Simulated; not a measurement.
Lr LIII, configuration [Kr] 4d10 4f5.

Calculated with a radial shooting solver on a logarithmic mesh with Libxc functionals: scalar-relativistic Kohn-Sham, exchange-only LDA, spin-polarised, spherical densities, point nucleus; open shells are filled with parallel spins first (spin-orbit coupling, left out, can overturn this in heavy ions).

Energy parts (eV):
part                   energy
total              -971065.01
kinetic            1228226.80
electron-nucleus  -2400281.42
Hartree             213317.41
exchange            -12327.81

Orbitals (lengths in bohr, moments of r in powers of bohr; r(90%) holds 90 % of the orbital's charge):
orbital  occ.  eigenvalue (eV)  <1/r>  r(90%)       <r^4>
1s up       1        -156731.4  154.7  0.0214   1.034e-07
1s down     1        -156731.4  154.7  0.0214   1.034e-07
2s up       1        -32662.16  36.45  0.0752  0.00001331
2s down     1        -32661.57  36.45  0.0751  0.00001331
2p up       3        -26305.27  27.99  0.0761  0.00001403
2p down     3        -26304.66  27.99  0.0761  0.00001402
3s up       1        -10329.29  13.27   0.182   0.0004602
3s down     1        -10319.40  13.29   0.181   0.0004591
3p up       3        -8603.627  10.96   0.195   0.0006058
3p down     3        -8592.697  10.97   0.195   0.0006041
3d up       5        -7395.565  10.01   0.184   0.0004708
3d down     5        -7386.778  10.02   0.184   0.0004689
4s up       1        -4389.554  6.091   0.363    0.007551
4s down     1        -4375.539  6.082   0.363    0.007579
4p up       3        -3792.154  5.222   0.395     0.01053
4p down     3        -3779.459  5.213   0.395     0.01057
4d up       5        -3319.337  4.784   0.405     0.01147
4d down     5        -3306.743  4.774   0.406     0.01154
4f up       5        -2896.156  4.490   0.383    0.008805
4f down     0        -2881.076  4.483   0.384    0.008895

The highest occupied level is 4f up at -2896.2 eV. Summed over all electrons, <r^2> = 2.263 bohr^2, which gives a Langevin (diamagnetic) susceptibility term of -1.79 x 10^-6 cm^3/mol.

Cost: the run behind this took 0.24 s on one thread (processor not recorded).
